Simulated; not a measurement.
Fm9+, configuration [Rn] 5f5. Method: scalar-relativistic Kohn-Sham, BLYP, spin-polarised, spherical densities, finite nucleus; open shells are filled with parallel spins first (spin-orbit coupling, left out, can overturn this in heavy ions); Fermi nuclear charge, rms radius 5.89 fm (estimated from 0.836 A^(1/3) + 0.57 fm); computed with a radial shooting solver on a logarithmic mesh with Libxc functionals.

Normalised radial functions P(r) = r R(r), r in bohr:

r,6s up
0.001029,0.1036
0.001179,0.1115
0.001362,0.1201
0.001572,0.1288
0.001816,0.1374
0.002097,0.1458
0.002422,0.1535
0.002797,0.1602
0.00323,0.1655
0.003731,0.1688
0.004309,0.1694
0.004936,0.1669
0.005701,0.1601
0.006584,0.1483
0.007604,0.1305
0.008781,0.1060
0.01014,0.0743
0.01171,0.0354
0.01353,-0.0102
0.01562,-0.0610
0.01804,-0.1142
0.02083,-0.1657
0.02387,-0.2078
0.02757,-0.2388
0.03184,-0.2484
0.03677,-0.2295
0.04246,-0.1772
0.04904,-0.0909
0.05664,0.0228
0.06541,0.1487
0.07554,0.2631
0.08724,0.3360
0.09995,0.3406
0.1154,0.2600
0.1333,0.0942
0.154,-0.1245
0.1778,-0.3360
0.2053,-0.4651
0.2371,-0.4485
0.2739,-0.2637
0.3163,0.0493
0.3653,0.3912
0.4218,0.6328
0.4833,0.6696
0.5582,0.4639
0.6446,0.0516
0.7444,-0.4448
0.8597,-0.8757
0.9929,-1.1250
1.147,-1.1510
1.324,-0.9896
1.529,-0.7271
1.766,-0.4572
2.024,-0.2540
2.337,-0.1150
2.699,-0.0430
3.117,-0.0128
3.6,-0.0029
4.157,-0.0005

6s up: eigenvalue -198.23 eV, 5 radial nodes at r = 0.0131, 0.0551, 0.142, 0.310, 0.655 bohr, <r> = 1.14 bohr, 90 % of the charge inside 1.59 bohr.

Time and hardware: the run behind this took 0.42 s of wall time on one thread (processor not recorded).
